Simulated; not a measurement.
Ti V, 18 electrons, occupied as [Ar].

Calculated with a radial shooting solver on a logarithmic mesh with Libxc functionals: Dirac Kohn-Sham, BLYP, spin-unpolarised, spherical densities, finite nucleus; Fermi nuclear charge, rms radius 3.5921 fm.

Energy parts (hartree):
part                       energy
total                  -850.48779
kinetic                 858.93609
electron-nucleus      -1987.28265
Hartree                 318.62214
exchange-correlation    -40.76336

Orbitals (lengths in bohr, moments of r in powers of bohr; <r^-3> diverges for s and p1/2; r(max) is where P^2 peaks):
orbital	occ.	eigenvalue (hartree)	r(max)	<r>	<r^-3>	small-component weight
1s1/2	2	-180.9592	0.04555	0.06959	-	6.21e-03
2s1/2	2	-21.77286	0.2690	0.3248	-	1.08e-03
2p1/2	2	-18.51191	0.2180	0.2881	-	1.06e-03
2p3/2	4	-18.29972	0.2202	0.2908	260.1	1.05e-03
3s1/2	2	-4.17746	0.8567	0.9749	-	2.39e-04
3p1/2	2	-3.29770	0.8762	1.023	-	2.12e-04
3p3/2	4	-3.27053	0.8820	1.030	33.49	2.10e-04

The highest occupied level is 3p3/2 at -88.996 eV. The density falls to 0.001 e/bohr^3 at r = 2.53 bohr. The electron density at the nucleus is 8501 e/bohr^3.

Timing: the run behind this took 0.05 s of wall time on one thread (processor not recorded).
